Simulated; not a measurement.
Reactions of `[OH][GeH2][NH][SiH](O)Cl`.

Gas-phase electronic energies from the program, PBE0-D4/def2-TZVP geometries. CCSD(T)/CBS adds triple-zeta CCSD(T) − MP2 to the extrapolated MP2 energy (def2 sets, frozen cores). This one scheme is used for every species. DFT in def2-TZVPP. B3LYP here is the variant with VWN-RPA as its local correlation; programs differ in this. For Ga, Ge outer-core shells are correlated without core-valence functions, which leaves a few kJ/mol of doubt a bond. Scalar relativity is left out up to krypton. Each species was taken in one conformer, which may not be the lowest.

| reaction | CCSD(T)/CBS(def2) (kJ/mol) |
| --- | --- |
| `[OH][GeH2][NH][SiH](O)Cl` + `N#[C][GaH][Cl]` → `O[SiH2][NH][GeH2][OH]` + `N#[C][Ga]([Cl])[Cl]` | 16 |
| `[OH][GeH2][NH][SiH](O)Cl` + `O[SiH3]` → `[OH][GeH2][O][SiH3]` + `N[SiH](O)Cl` | -21 |
| `[OH][GeH2][NH][SiH](O)Cl` + `C[SiH3]` → `C[SiH2][GeH2][OH]` + `N[SiH](O)Cl` | ? |
| `[OH][GeH2][NH][SiH](O)Cl` + `O[SiH2]C[SiH](O)O` → `O[SiH2][CH2][GeH2][OH]` + `O[SiH](O)N[SiH](O)Cl` | ? |
| `[OH][GeH2][NH][SiH](O)Cl` + `CS[SiH2]O` → `C[S][GeH2][OH]` + `O[SiH2]N[SiH](O)Cl` | -17 |
| `[OH][GeH2][NH][SiH](O)Cl` + `CO[SiH](O)F` → `C[O][GeH2][OH]` + `O[Si@H](F)N[Si@H](O)Cl` | 33 |
| `[OH][GeH2][NH][SiH](O)Cl` + CH₃OH → `CO[SiH](O)Cl` + `[NH2][GeH2][OH]` | -19 |
| `[OH][GeH2][NH][SiH](O)Cl` + `O[SiH](O)O` → `O[SiH](O)O[SiH](O)Cl` + `[NH2][GeH2][OH]` | -38 |

Question: Fill in the missing values. (An estimate is asked.)

Answer: Computed: `[OH][GeH2][NH][SiH](O)Cl` + `C[SiH3]` → `C[SiH2][GeH2][OH]` + `N[SiH](O)Cl`: +28.2 kJ/mol; `[OH][GeH2][NH][SiH](O)Cl` + `O[SiH2]C[SiH](O)O` → `O[SiH2][CH2][GeH2][OH]` + `O[SiH](O)N[SiH](O)Cl`: -45.1 kJ/mol.

Largest T1 diagnostic: 0.013, for `N#[C][GaH][Cl]`.

Wall-clock times of runs on species here (5 to 14 atoms): PBE0-D4/def2-TZVPP single point (23 runs), 0.7 to 11 s each on 2 to 4 threads, plus one NVIDIA H100 GPU for 8 of the runs; PBE0-D4/def2-TZVP vibrational analysis (12 runs), 18 s to 5.6 min each on 2 to 4 threads. They ran on various AMD EPYC, Arm Neoverse and Intel Xeon processors (where recorded). Some hosts and some GPUs were shared, and the program was a development build.
